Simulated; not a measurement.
Candidate structures and what became of them. H3S2Si (charge -1). Multiplicity 1 throughout.

Each start was first relaxed at a cheaper level, as named. Atoms are numbered as in the pre-relaxed start A:

```xyz
6

S      0.4247    -1.1256    -0.5607
Si    -1.5341    -0.3118    -0.4018
S      2.1208    -0.2612     0.6830
H     -1.9348    -0.2914     1.0754
H     -1.4421     1.1937    -0.6680
H      2.3655     0.7963    -0.1280
```
Charge -1, spin multiplicity 1.

Level of theory: frozen-core MP2/def2-TZVPD, restricted as run.

|  | start | first stationary point | final structure | point group | ΔE (kcal/mol) |
|---|---|---|---|---|---|
| A | [SiH2-]SS; pre-relaxed with PBE-D3(BJ)/def2-TZVPD | minimum | same bonds | C1 | 58.2 |
| B | [SiH3]S[S-]; pre-relaxed with PBE-D3(BJ)/def2-TZVPD | minimum | same bonds | Cs | 33.5 |
| C | [S-][SiH2]S; pre-relaxed with PBE-D3(BJ)/def2-TZVPD | minimum | same bonds | Cs | 0.0 |
| D | S[SiH-]S; pre-relaxed with PBE-D3(BJ)/def2-TZVPD | minimum | same bonds | Cs | 28.7 |

ΔE is the electronic energy of the final structure above the lowest one found. Bonds are judged by distance (1.2 times the sum of covalent radii, 1.32 for bridging hydrogen, 1.5 where pieces are held stiffly; atoms across a flat four-ring of two O, N, S or halogen bridges, and doubly bridged s-block atoms, are not joined). These are local relaxations, not a global search. Each isomer stands in the conformation that its start led to.
